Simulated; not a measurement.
Ionisation of the uranium ion U+, [Rn] 5f3 7s2, to [Rn] 5f4 as the strength of local exchange is varied. Method: scalar-relativistic Kohn-Sham, Slater X-alpha exchange (alpha = 2/3 is LDA exchange), no correlation, spin-polarised, spherical densities, finite nucleus; open shells are filled with parallel spins first (spin-orbit coupling, left out, can overturn this in heavy ions); Fermi nuclear charge, rms radius 5.8571 fm; computed with a radial shooting solver on a logarithmic mesh with Libxc functionals.

| alpha | E(U+) (hartree) | exchange (hartree) | IE (eV) | -e of the level emptied (eV) | <r> of it (bohr) |
|---|---|---|---|---|---|
| 0.58 | -27879.0115 | -388.8224 | 11.658 | 8.456 (7s) | 3.845 |
| 0.667 | -27937.8614 | -448.1025 | 11.038 | 8.967 (7s) | 3.777 |
| 0.753 | -27996.1585 | -506.9443 | 10.348 | 9.492 (7s) | 3.712 |
| 0.995 | -28160.8622 | -673.8165 | 8.035 | 11.063 (7s) | 3.536 |
| 1.037 | -28189.5459 | -702.9720 | 7.583 | 11.348 (7s) | 3.508 |
| 1.048 | -28197.0631 | -710.6175 | 7.462 | 11.424 (7s) | 3.500 |

NIST Atomic Spectra Database: 11.6 +/- 0.4 eV (measured). The Delta-SCF value meets it near alpha = 0.59. Open shells are spherical and high-spin; term and fine-structure splittings are not resolved. Spin-orbit splitting is averaged out at the scalar-relativistic level.

Timing: 12 timed runs behind this took 0.29 to 0.34 s of wall time each (median 0.32 s), on one thread (processor not recorded).
